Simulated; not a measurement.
A geometry relaxed with PBE-D3(BJ)/def2-TZVP, charge 0, multiplicity 1:

```xyz
7

O      1.6360    -0.4389    -0.3901
C      0.3786    -0.0936    -0.0859
C     -0.8694    -0.5983    -0.2523
B     -0.7512     0.6968     0.4528
H      2.2309     0.2591    -0.0579
H     -1.3902    -1.4538    -0.6782
H     -1.2347     1.6287     1.0115
```

Write the SMILES and the bond lengths and angles.

`OC1=CB1`
Bonded distances (Å): O1–C2 1.339, O1–H5 0.975, C2–C3 1.356, C2–B4 1.480, C3–B4 1.479, C3–H6 1.088, B4–H7 1.189. Angles (°): C2–O1–H5 108.1, O1–C2–C3 137.7, O1–C2–B4 159.6, C3–C2–B4 62.7, C2–C3–B4 62.8, C2–C3–H6 141.3, B4–C3–H6 155.9, C2–B4–C3 54.6, C2–B4–H7 154.1, C3–B4–H7 151.3.
